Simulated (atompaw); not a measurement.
**Cm (Z = 96) PAW (atompaw): all-electron and pseudo phase curves**

```json
{
 "Element": "Cm",
 "Generator": "atompaw 4.2.0.5",
 "Type": "PAW",
 "Functional": "LDA (PW92)",
 "Relativity": "scalar-relativistic",
 "Frozen core": "[Xe] 4f14 5d10",
 "Valence charge": "18",
 "Reference configuration": "5f7 6s2 6p6 6d2 7s1 7p0",
 "Partial waves": "6s (bound): rc 1.70 bohr; 7s (bound): rc 2.55 bohr; 6p (bound): rc 2.85 bohr; 7p (bound, empty): rc 3.00 bohr; 6d (bound): rc 3.00 bohr; 6d channel at 0.35 Ry: rc 3.00 bohr; 5f (bound): rc 1.70 bohr; 5f channel at 0.1 Ry: rc 1.70 bohr",
 "Local potential": "bessel scheme, radius 2.65 bohr",
 "Core correction": "smooth core density matched at 1.65 bohr",
 "Augmentation charge": "besselshape compensation charge, radius 2.25 bohr; PAW radius 3.00 bohr; waves and projectors: custom rrkj gramschmidtortho"
}
```

The phase is arctan(r·u′/u) with u = r·R(r), unwrapped; energies in Ry, scanned from -6 to 5 Ry. A pole is an energy at which the radial function vanishes at the test radius. The pseudo phase is shifted by a multiple of π to meet the all-electron one at the reference energy, and phase errors are pseudo minus all-electron; the curves can meet again beyond the range given. Levels narrower than the energy grid can be missing from the lists of poles.

```json
{"channel": "s", "radius (bohr)": "3.02", "reference energy (Ry)": "-0.33", "poles, all-electron": "-4.05, 2.03", "poles, pseudo": "-4.05, 2.05", "unbroken range about the reference energy with phases within 0.05 rad": "below 4.8", "phase error 1 Ry above the reference energy (rad)": "+0.001"}
{"channel": "p", "radius (bohr)": "3.02", "reference energy (Ry)": "-0.08", "poles, all-electron": "-1.70, 3.84", "poles, pseudo": "-1.70, 2.82", "unbroken range about the reference energy with phases within 0.05 rad": "below 0.8", "phase error 1 Ry above the reference energy (rad)": "-0.097"}
{"channel": "d", "radius (bohr)": "3.02", "reference energy (Ry)": "-0.13", "poles, all-electron": "0.78", "poles, pseudo": "0.78", "unbroken range about the reference energy with phases within 0.05 rad": "below 2.9", "phase error 1 Ry above the reference energy (rad)": "+0.000"}
{"channel": "f", "radius (bohr)": "3.02", "reference energy (Ry)": "-0.45", "poles, all-electron": "-0.40, 3.73", "poles, pseudo": "-0.40, 3.87", "unbroken range about the reference energy with phases within 0.05 rad": "the whole range", "phase error 1 Ry above the reference energy (rad)": "+0.000"}
```

Phases in the d channel:

```json
{"E (Ry)": "-6.00", "all-electron": "1.433", "pseudo": "1.433"}
{"E (Ry)": "-5.76", "all-electron": "1.430", "pseudo": "1.430"}
{"E (Ry)": "-5.52", "all-electron": "1.427", "pseudo": "1.427"}
{"E (Ry)": "-5.28", "all-electron": "1.423", "pseudo": "1.423"}
{"E (Ry)": "-5.04", "all-electron": "1.419", "pseudo": "1.419"}
{"E (Ry)": "-4.80", "all-electron": "1.415", "pseudo": "1.415"}
{"E (Ry)": "-4.56", "all-electron": "1.411", "pseudo": "1.411"}
{"E (Ry)": "-4.32", "all-electron": "1.406", "pseudo": "1.406"}
{"E (Ry)": "-4.08", "all-electron": "1.401", "pseudo": "1.401"}
{"E (Ry)": "-3.84", "all-electron": "1.395", "pseudo": "1.395"}
{"E (Ry)": "-3.60", "all-electron": "1.389", "pseudo": "1.389"}
{"E (Ry)": "-3.36", "all-electron": "1.381", "pseudo": "1.382"}
{"E (Ry)": "-3.12", "all-electron": "1.373", "pseudo": "1.373"}
{"E (Ry)": "-2.88", "all-electron": "1.364", "pseudo": "1.364"}
{"E (Ry)": "-2.64", "all-electron": "1.353", "pseudo": "1.353"}
{"E (Ry)": "-2.40", "all-electron": "1.340", "pseudo": "1.341"}
{"E (Ry)": "-2.16", "all-electron": "1.325", "pseudo": "1.325"}
{"E (Ry)": "-1.92", "all-electron": "1.306", "pseudo": "1.306"}
{"E (Ry)": "-1.68", "all-electron": "1.282", "pseudo": "1.282"}
{"E (Ry)": "-1.44", "all-electron": "1.249", "pseudo": "1.249"}
{"E (Ry)": "-1.20", "all-electron": "1.202", "pseudo": "1.203"}
{"E (Ry)": "-0.96", "all-electron": "1.130", "pseudo": "1.131"}
{"E (Ry)": "-0.72", "all-electron": "1.001", "pseudo": "1.001"}
{"E (Ry)": "-0.48", "all-electron": "0.712", "pseudo": "0.712"}
{"E (Ry)": "-0.24", "all-electron": "-0.068", "pseudo": "-0.068"}
{"E (Ry)": "0.00", "all-electron": "-0.964", "pseudo": "-0.964"}
{"E (Ry)": "0.24", "all-electron": "-1.315", "pseudo": "-1.315"}
{"E (Ry)": "0.48", "all-electron": "-1.468", "pseudo": "-1.468"}
{"E (Ry)": "0.72", "all-electron": "-1.555", "pseudo": "-1.554"}
{"E (Ry)": "0.96", "all-electron": "-1.615", "pseudo": "-1.615"}
{"E (Ry)": "1.20", "all-electron": "-1.663", "pseudo": "-1.663"}
{"E (Ry)": "1.44", "all-electron": "-1.706", "pseudo": "-1.706"}
{"E (Ry)": "1.68", "all-electron": "-1.751", "pseudo": "-1.750"}
{"E (Ry)": "1.92", "all-electron": "-1.802", "pseudo": "-1.800"}
{"E (Ry)": "2.16", "all-electron": "-1.865", "pseudo": "-1.861"}
{"E (Ry)": "2.40", "all-electron": "-1.952", "pseudo": "-1.945"}
{"E (Ry)": "2.64", "all-electron": "-2.090", "pseudo": "-2.073"}
{"E (Ry)": "2.88", "all-electron": "-2.339", "pseudo": "-2.295"}
{"E (Ry)": "3.12", "all-electron": "-2.833", "pseudo": "-2.722"}
{"E (Ry)": "3.36", "all-electron": "-3.540", "pseudo": "-3.389"}
{"E (Ry)": "3.60", "all-electron": "-4.021", "pseudo": "-3.919"}
{"E (Ry)": "3.84", "all-electron": "-4.262", "pseudo": "-4.197"}
{"E (Ry)": "4.08", "all-electron": "-4.394", "pseudo": "-4.348"}
{"E (Ry)": "4.32", "all-electron": "-4.475", "pseudo": "-4.439"}
{"E (Ry)": "4.56", "all-electron": "-4.531", "pseudo": "-4.501"}
{"E (Ry)": "4.80", "all-electron": "-4.571", "pseudo": "-4.545"}
```

Time and hardware: the atompaw run behind this needed 9.6 s of wall time on one thread (processor not recorded).
